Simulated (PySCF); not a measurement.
Compound: C8H10BO (charge -1).
Atom-mapped SMILES: `[CH3:1][B:2]([CH3:3])[c:4]1[cH:5][cH:6][c:7]([O-:8])[cH:9][cH:10]1` (hydrogens: H11, H12, H13 on C1; H14, H15, H16 on C3; H17 on C5; H18 on C6; H19 on C9; H20 on C10)

Geometry (PBE0-D3(BJ)/def2-SVP, Å), atoms numbered from 1 in this order:
```
atom  x, y, z in Å
C1    -2.6953    1.1990   -0.3492
B2    -1.6989   -0.0442   -0.1643
C3    -2.3149   -1.4422    0.3239
C4    -0.2142    0.0985   -0.4437
C5     0.7102   -0.9808   -0.2928
C6     2.0557   -0.8683   -0.5413
C7     2.6683    0.3754   -0.9859
O8     3.8860    0.4926   -1.2145
C9     1.7186    1.4685   -1.1367
C10    0.3778    1.3237   -0.8800
H11   -3.7475    0.9647   -0.1165
H12   -2.3940    2.0469    0.2915
H13   -2.6612    1.5844   -1.3839
H14   -1.8396   -1.7793    1.2623
H15   -3.4040   -1.4134    0.4948
H16   -2.1149   -2.2416   -0.4118
H17    0.3231   -1.9522    0.0397
H18    2.7315   -1.7210   -0.4133
H19    2.1337    2.4260   -1.4699
H20   -0.2747    2.1952   -1.0171
```

Method used: PySCF, PBE0-D3(BJ)/def2-SVP geometry optimisation, gas phase.

Masses are those of the commonest isotopes; rigid-rotor values at the optimised geometry. 

What are A, B and C (MHz)?

Ia = 156.65, Ib = 665.16, Ic = 815.58 u·Å²; 505379 MHz·u·Å²/I gives A = 3226, B = 759.8, C = 619.7 MHz.

Classify the top.

An asymmetric top. Ray's parameter κ = (2B − A − C)/(A − C) = -0.892; −1 is the prolate and +1 the oblate limit.

Is it planar, by Δ = Ic − Ia − Ib?

Not planar: Δ = Ic − Ia − Ib = -6.23 u·Å². For a rigid frame Δ = −2 Σ m c², so Σ m c² = 3.12 u·Å² lies off the ab plane, practically all of it from hydrogen. The atom farthest from that plane is 0.88 Å away.

Where do the levels up to J = 5 lie, in cm⁻¹?

Above 0(0,0):
J = 1: 1(0,1) 0.0460, 1(1,1) 0.1283, 1(1,0) 0.1330
J = 2: 2(0,2) 0.1378, 2(1,2) 0.2156, 2(1,1) 0.2297, 2(2,1) 0.4765, 2(2,0) 0.4766
J = 3: 3(0,3) 0.2751, 3(1,3) 0.3465, 3(1,2) 0.3746, 3(2,2) 0.6145, 3(2,1) 0.6155, 3(3,1) 1.0376, 3(3,0) 1.0376
J = 4: 4(0,4) 0.4573, 4(1,4) 0.5209, 4(1,3) 0.5676, 4(2,3) 0.7984, 4(2,2) 0.8013, 4(3,2) 1.2221, 4(3,1) 1.2221, 4(4,1) 1.8139, 4(4,0) 1.8139
J = 5: 5(0,5) 0.6835, 5(1,5) 0.7385, 5(1,4) 0.8084, 5(2,4) 1.0280, 5(2,3) 1.0347, 5(3,3) 1.4527, 5(3,2) 1.4529, 5(4,2) 2.0444, 5(4,1) 2.0444, 5(5,1) 2.8055, 5(5,0) 2.8055
The levels of one J sum to (2J + 1)J(J + 1)(A + B + C)/3.

Which lines would a microwave search look for?

The dipole components (about the centre of mass, as the species is charged) are |μa| = 4.90 D, |μb| = 0.00 D, |μc| = 0.00 D; the symmetry axis of this C2v structure is a, so μb and μc vanish by symmetry and there are no b-type or c-type lines. Some lines, for components of 0.1 D or more:

```json
{"type": "a", "branch": "Q", "J(Ka,Kc)": "2(1,1) ← 2(1,2)", "MHz": "420", "lower level (cm⁻¹)": "0.216"}
{"type": "a", "branch": "R", "J(Ka,Kc)": "1(0,1) ← 0(0,0)", "MHz": "1379", "lower level (cm⁻¹)": "0.000"}
{"type": "a", "branch": "R", "J(Ka,Kc)": "2(1,2) ← 1(1,1)", "MHz": "2619", "lower level (cm⁻¹)": "0.128"}
{"type": "a", "branch": "R", "J(Ka,Kc)": "2(0,2) ← 1(0,1)", "MHz": "2753", "lower level (cm⁻¹)": "0.046"}
{"type": "a", "branch": "R", "J(Ka,Kc)": "2(1,1) ← 1(1,0)", "MHz": "2899", "lower level (cm⁻¹)": "0.133"}
```

Estimate the classical rotational partition function at 10 K, 25 K and 100 K.

Point group C2v, symmetry number σ = 2; q = (√π/σ)·√((kT/h)³/(ABC)), k/h = 20836.6 MHz/K: 2160 at 10 K, 8550 at 25 K, 68400 at 100 K.

No frequency check. The geometry's basis has no diffuse functions, a weakness for an anion. No vibrational averaging or centrifugal distortion is included, and the geometry carries the error of its method. A rigid rotor knows nothing of internal rotation, which can split or shift real lines. Quadrupole hyperfine structure (11B) is left out.

Timing: the PBE0-D3(BJ)/def2-SVP geometry optimisation behind this (20 atoms in its input) took 1.8 min (wall time) on one thread of Intel Xeon Platinum 8488C, with a peak memory of 0.87 GiB. The host was shared, so the time is rough.
